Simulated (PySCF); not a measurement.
Computed IR spectrum (relative IR intensity) of a molecule C₂H₅FO₂Si. The structure is a stationary point at PBE-D3(BJ)/def2-SVP. One conformer was computed; it need not be the lowest. Computed with PBE-D3(BJ)/def2-SVP run with PySCF. Frequencies are harmonic and unscaled.

Lines under 2 % of the strongest are left out, and lines within 2 cm⁻¹ are merged.

```
ν (cm⁻¹)  relative intensity
--------  ------------------
395                      6.3
564                      2.2
605                       17
624                       15
860                       98
902                      5.6
904                      9.0
926                       14
1009                      32
1035                     100
1087                      47
1120                      21
1163                      40
1337                     3.9
2179                      13
2196                      35
2200                      31
2931                      39
2991                      17
```

Task: Which structure fits?
A) FC1([SiH3])OCO1
B) C[Si]1(F)OCO1
C) O[SiH2]O/C=C\F
D) COC(=O)[SiH2]F

Result: A, FC1([SiH3])OCO1
